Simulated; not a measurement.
Values are calculated unless marked as measured or tabulated.
All-electron atom: Cm II in [Rn] 5f7 7s2. Code: a radial shooting solver on a logarithmic mesh with Libxc functionals. Model: scalar-relativistic Kohn-Sham, PBEsol, spin-polarised, spherical densities, finite nucleus; open shells are filled with parallel spins first (spin-orbit coupling, left out, can overturn this in heavy ions); Fermi nuclear charge, rms radius 5.8153 fm.

Unscreened Slater integrals over Kohn-Sham orbitals (eV). They are taken over the spin-up orbitals. Empty in this configuration: 6d.

F0(7s,7s): 7.1578
F0(7s,5f): 9.0138
G3(7s,5f): 0.54118
F0(7s,6p): 8.7178
G1(7s,6p): 0.89862
F0(7s,6s): 8.9284
G0(7s,6s): 0.36384
F0(7s,6d): 7.8887
G2(7s,6d): 3.0510
F0(5f,5f): 20.636
F2(5f,5f): 10.212
F4(5f,5f): 6.6477
F6(5f,5f): 4.8726
F0(5f,6p): 16.608
F2(5f,6p): 7.4108
G2(5f,6p): 4.9400
G4(5f,6p): 3.6394
F0(5f,6s): 19.123
G3(5f,6s): 6.0798
F0(5f,6d): 11.561
F2(5f,6d): 3.6670
F4(5f,6d): 1.9247
G1(5f,6d): 2.0590
G3(5f,6d): 1.5427
G5(5f,6d): 1.1619
F0(6p,6p): 14.780
F2(6p,6p): 8.0758
F0(6p,6s): 16.178
G1(6p,6s): 9.9886
F0(6p,6d): 11.002
F2(6p,6d): 5.0287
G1(6p,6d): 5.3384
G3(6p,6d): 3.3349
F0(6s,6s): 18.274
F0(6s,6d): 11.454
G2(6s,6d): 2.4940
F0(6d,6d): 9.2476
F2(6d,6d): 4.8273
F4(6d,6d): 3.1833

Derived for the open shells (J is the average intra-shell exchange parameter used in DFT+U). 5f: F4/F2 = 0.651, F6/F2 = 0.477, J = (286 F2 + 195 F4 + 250 F6)/6435 = 0.8446 eV.

The calculation behind this took 0.5 s (wall time) on one thread (processor not recorded).
